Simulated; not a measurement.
Program: an electronic-structure code.

Input file:

```yaml
crystal:
  periodic: [false, false, false]
  atoms:
    - { symbol: S, position_ang: [0.631329, 0.064509, -2.947498] }
    - { symbol: H, position_ang: [0.457364, -0.046488, -1.618602] }
    - { symbol: H, position_ang: [1.946608, 0.259942, -2.800613] }
    - { symbol: C, position_ang: [1.018254, -0.450621, 0.840997] }
    - { symbol: O, position_ang: [0.103209, 0.276829, 0.071831] }
    - { symbol: Si, position_ang: [-1.460594, 0.270963, 0.785638] }
    - { symbol: H, position_ang: [1.193812, -0.049, 1.844629] }
    - { symbol: H, position_ang: [1.962782, -0.442524, 0.299026] }
    - { symbol: H, position_ang: [0.705014, -1.492964, 0.880565] }
    - { symbol: H, position_ang: [-2.173579, 1.396821, 0.221364] }
    - { symbol: H, position_ang: [-1.472334, 0.434088, 2.277225] }
    - { symbol: H, position_ang: [-2.120979, -0.953713, 0.52927] }
basis:
  gaussian: { orbitals: STO-3G }
hamiltonian:
  xc: pbe0
md:
  timestep: 0.5
  n_steps: 25
  ensemble: nve
  temperature: 500.0
  initial_velocities: maxwell_boltzmann
  seed: 868365
  masses: [{ species: H, mass: 2.014 }]
  dt: 0.5
scf:
  lower_state_search: "off"
```

Run as:

```bash
$ dft run input.yaml --threads 1 --pin off --max-ram 2048MiB --backend cpu --events-out ev --progress --plain --runs-dir out
```

What happens when this is run?

The program refused the input.

```
Error: YAML parse error: error: line 28 column 3: unknown field `dt`, expected one of timestep, n_steps, ensemble, temperature, temperature_schedule, friction, pressure, stress_2d, fix_cell, beads, quantum_up_to, nose_hoover, initial_velocities, initial_site_velocities, seed, constraints, density_extrapolation, masses
  --> <input>:28:3
   |
26 |   seed: 868365
27 |   masses: [{ species: H, mass: 2.014 }]
28 |   dt: 0.5
   |   ^ unknown field `dt`, expected one of timestep, n_steps, ensemble, temperature, temperature_schedule, friction, pressure, stress_2d, fix_cell, beads, quantum_up_to, nose_hoover, initial_velocities, initial_site_velocities, seed, constraints, density_extrapolation, masses
29 | scf:
30 |   lower_state_search: "off"
```

Time and hardware: the PBE0/STO-3G dynamics run behind this (12 atoms in its input) lasted 0.02 s of wall time on one thread of Arm Neoverse V1. The host was shared, so the time is rough. The program was a development build.
